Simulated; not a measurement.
The numbers below are computed, except where a source is named.
Question: Th33+, 57 electrons, occupied as [Kr] 4d10 4f11 (the NIST ground configuration). Code: a radial shooting solver on a logarithmic mesh with Libxc functionals. Model: Dirac Kohn-Sham, exchange-only PBE, spin-unpolarised, spherical densities, finite nucleus; open shells fill j = l - 1/2 first; Fermi nuclear charge, rms radius 5.7848 fm. Some entries of the table are withheld. Estimate them.

orbital,occ.,eigenvalue (hartree),<1/r> (bohr^-1),<r> (bohr)
1s1/2,2,-4070.060,117.8,0.01411
2s1/2,2,-785.9214,29.67,0.05846
2p1/2,2,-759.5187,29.64,0.04744
2p3/2,4,-633.2550,22.22,0.05739
3s1/2,2,-225.5261,10.84,0.1518
3p1/2,2,-213.4094,10.76,0.1427
3p3/2,4,-184.3508,8.803,0.1605
3d3/2,4,-164.8159,8.705,0.1385
3d5/2,6,-158.8359,8.301,0.1438
4s1/2,2,-83.47423,(1),0.3254
4p1/2,2,-78.00526,4.644,0.3230
4p3/2,4,-70.09815,3.981,0.3555
4d3/2,4,-61.28764,3.822,0.3493
4d5/2,6,-59.77050,3.685,0.3587
4f5/2,6,(2),(3),0.3390
4f7/2,5,(4),(5),0.3432
5s1/2,0,-41.73951,2.400,0.6128
5p1/2,0,(6),2.331,0.6231
5p3/2,0,(7),2.098,0.6684

Answer: 
(1) 4s1/2 <1/r> (bohr^-1): 4.742
(2) 4f5/2 eigenvalue (hartree): -48.35277
(3) 4f5/2 <1/r> (bohr^-1): 3.460
(4) 4f7/2 eigenvalue (hartree): -47.93763
(5) 4f7/2 <1/r> (bohr^-1): 3.410
(6) 5p1/2 eigenvalue (hartree): -39.34646
(7) 5p3/2 eigenvalue (hartree): -36.66764

The run behind this needed 0.11 s on one thread (processor not recorded).
